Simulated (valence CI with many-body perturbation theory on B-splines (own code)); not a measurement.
Fm37+: calculated level list

Level of theory: relativistic CI+MBPT: three valence electrons over a frozen Dirac-Fock core [Kr] 4d10 4f14, radial functions for each j: 11 s, 11 p, 9 d, 7 f, 5 g, 2 h, 1 i, with the one-electron correlation potential Σ1 (screened to all orders), the two-electron term Σ2, the three-electron term Σ3, Breit, model QED; selected single and double excitations, second order for the rest (own B-spline code, finite nucleus).

No measured spectrum was set against this ion. As an estimate, large intervals hold to a few tenths of a per cent, small ones and those within an open d or f shell to about a per cent. The list stops below the first excitations out of the core.

Levels 1 to 7 of 7, with energies above the lowest level, (5s^2 5p1/2) J=1/2. "Leading %" is the weight of the configuration and term that name the level; weights of strongly mixed levels are sums over their largest components and can fall short. In the jj column 3d3/2^4 stands for four electrons in 3d with j = 3/2. Lifetimes count E1, E2, E3, M1 and M2 decay at the calculated energies, and are blank where another channel may lead or the interval is too uncertain; long ones can be off by a factor of two.

| No. | Configuration | Term | J | E (cm⁻¹) | Leading % | Lifetime | Leading jj | Second component |
| --- | --- | --- | --- | --- | --- | --- | --- | --- |
| 1 | 5s²5p | ²P° | 1/2 | 0 | 100 |  | 5s^2 5p1/2 (100 %) |  |
| 2 | 5s5p² | ⁴P | 1/2 | 683660 | 52 | 25.0 ps | 5s 5p1/2^2 (99 %) | 31 % 5s5p² ²S |
| 3 | 5s²5p | ²P° | 3/2 | 1019100 | 99 | 43.6 ns | 5s^2 5p3/2 (99 %) |  |
| 4 | 5s5p² | ⁴P | 3/2 | 1622900 | 89 | 74.3 ps | 5s 5p1/2 5p3/2 (100 %) | 9 % 5s5p² ²D |
| 5 | 5s5p² | ²D | 5/2 | 1673400 | 62 | 56.3 ps | 5s 5p1/2 5p3/2 (99 %) | 37 % 5s5p² ⁴P |
| 6 | 5s5p² | ²D | 3/2 | 1737200 | 60 | 1.21 ps | 5s 5p1/2 5p3/2 (97 %) | 36 % 5s5p² ²P |
| 7 | 5s5p² | ²P | 1/2 | 1743100 | 69 | 772 fs | 5s 5p1/2 5p3/2 (99 %) | 30 % 5s5p² ⁴P |

The ionisation energy to 5s² ¹S0 of the next ion comes out as 1431.7 eV (NIST: 1420 ± 70 eV (theoretical)). All 7 levels together are meant to be complete up to 2063700 cm⁻¹.

The run behind this took 64 s of wall time on one thread of Intel Xeon 6975P-C (Granite Rapids). The host was shared with other jobs, which can slow a run.
